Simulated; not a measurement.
The multiplicity was assumed; other spin states weren't computed. def2 core potentials replace the inner electrons of Mo.

C12H36MoZn12 (charge 0, multiplicity 1)

These are PBE-D3(BJ)/def2-SVP run with values and carry that method's errors.

The HOMO is -5.68 eV. The dipole moment comes out as 0.00 D and the LUMO is -3.20 eV. The HOMO–LUMO gap is 2.48 eV. The vertical ionisation energy (Delta-SCF) comes out as 7.20 eV and the vertical electron affinity (Delta-SCF) comes out as 1.63 eV. The total energy is -21892.9721 Ha.

```xyz
61

Mo     0.0005     0.0003    -0.0008
Zn    -0.0380     1.3079     2.2841
C     -0.0596     2.2896     3.9795
H      0.3206     3.3240     3.8450
H     -1.0892     2.3558     4.3895
H      0.5775     1.7896     4.7388
Zn     0.0729     1.4683    -2.1850
C      0.1401     2.5585    -3.8114
H      1.1060     2.4209    -4.3413
H     -0.6752     2.2824    -4.5124
H      0.0336     3.6379    -3.5741
Zn    -0.0682    -1.4591     2.1891
C     -0.1150    -2.5317     3.8282
H     -1.1551    -2.6503     4.1980
H      0.3021    -3.5457     3.6545
H      0.4798    -2.0527     4.6342
Zn     0.0356    -1.2996    -2.2902
C      0.0510    -2.2587    -3.9986
H     -0.0889    -3.3494    -3.8459
H     -0.7641    -1.9011    -4.6623
H      1.0136    -2.1104    -4.5316
Zn     1.4118     2.2198     0.1105
C      2.4445     3.8833     0.1795
H      2.7386     4.2102    -0.8401
H      1.8512     4.7011     0.6399
H      3.3716     3.7572     0.7771
Zn     1.3563    -2.2556    -0.0467
C      2.3677    -3.9339    -0.0774
H      1.7010    -4.7983    -0.2801
H      3.1492    -3.9145    -0.8658
H      2.8709    -4.1133     0.8958
Zn    -1.3605     2.2534     0.0509
C     -2.3681     3.9326     0.1092
H     -3.4610     3.7456     0.0509
H     -2.1676     4.4821     1.0530
H     -2.0913     4.5964    -0.7366
Zn    -1.4074    -2.2213    -0.1170
C     -2.4526    -3.8764    -0.2078
H     -1.7942    -4.7679    -0.1391
H     -3.1875    -3.9314     0.6226
H     -3.0139    -3.9412    -1.1635
Zn     2.2052    -0.0808     1.4365
C      3.8397    -0.1652     2.5133
H      4.6389    -0.7217     1.9801
H      4.2259     0.8507     2.7399
H      3.6523    -0.6813     3.4784
Zn    -2.2706    -0.0255     1.3300
C     -3.9663    -0.0564     2.3117
H     -4.6125    -0.8889     1.9618
H     -3.7967    -0.1926     3.4004
H     -4.5264     0.8917     2.1705
Zn     2.2714     0.0194    -1.3318
C      3.9643     0.0322    -2.3185
H      3.7890     0.0207    -3.4148
H      4.5586     0.9388    -2.0785
H      4.5804    -0.8557    -2.0638
Zn    -2.2043     0.0761    -1.4383
C     -3.8455     0.1251    -2.5071
H     -4.6728    -0.4042    -1.9892
H     -4.1731     1.1697    -2.6914
H     -3.6941    -0.3632    -3.4926
```
